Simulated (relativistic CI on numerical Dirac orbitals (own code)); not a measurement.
Cm28+: sensitivity of the levels to the model

Base calculation: Dirac-Coulomb-Breit CI, orbitals from a KLI potential per configuration, model QED (radiative potential, 1s self-energy scaled to tabulated hydrogen-like ionisation energies), unscaled Slater integrals.

Configuration list (outside the closed core [Kr] 4d10 4f14): 5s2 5p6, 5s2 5p5 5d, 5s 5p6 5d, 5s2 5p5 5f, 5s2 5p5 5g, 5s 5p6 5f, 5s2 5p5 6s, 5s 5p6 5g, 5s2 5p5 6p, 5p6 5d2, 5p5 5d3, 5p5 5d2 5f, 5p5 5d2 5g, 5p5 5d2 6s. Double excitations out of closed p, d and f shells are left out; levels of such configurations are missing from the list, as are those of other unlisted configurations, and high levels can miss mixing partners. These lack a partner that the ground configuration has and come out too high: 5s2 5p5 6p.

The lowest level and the first level of each name with at least 55 % of one term (blank where a level has no safe partner in the second run):

| Level | Base (cm⁻¹) | Shift (cm⁻¹) |
| --- | --- | --- |
| 5s2 5p6 1S_0 | 0 | 0 |
| 5s2 5p5 5d 3P°_0 | 879272 | +4987 |
| 5s2 5p5 5d 3P°_1 | 905570 | +3090 |
| 5s2 5p5 5d 3F°_3 | 920626 | +1049 |
| 5s2 5p5 5d 3F°_4 | 1023824 | +3091 |
| 5s2 5p5 5d 3D°_3 | 1067154 | -1463 |
| 5s2 5p5 5d 3F°_2 | 1620172 | +2342 |
| 5s2 5p5 5f 3D_1 | 2147498 | +9787 |
| 5s2 5p5 5f 3D_2 | 2180198 | +7356 |
| 5s2 5p5 5f 3G_4 | 2219006 | +722 |
| 5s2 5p5 5f 3G_5 | 2234001 | +2105 |
| 5s2 5p5 5f 1F_3 | 2242311 | +754 |
| 5s2 5p5 5f 3F_4 | 2269638 | -1564 |
| 5s 5p6 5d 3D_1 | 2342403 | -4931 |

At this charge energies of transitions that change n are usually good to better than 1 %, and those within a shell (Δn = 0) to a few per cent.

Question: One thing was changed in a second run, which moved the levels as shown. Which?
A. Breit term removed
B. configuration mixing switched off
C. valence Slater integrals scaled by 0.9
D. QED terms removed

Answer: C. Valence Slater integrals scaled by 0.9. Scaling acts on the splittings between terms and on the mixing, and leaves the fine structure of pure LS terms nearly alone; in jj coupling it moves the levels of one term differently.

LS names give the leading component of a level, which can be under half, so a name can repeat, a term be missing and a line seem to break the LS rules.

Timing: two timed runs behind this took 1.6 s of wall time each, on one thread of Arm Neoverse V1. The hosts were shared with other jobs.
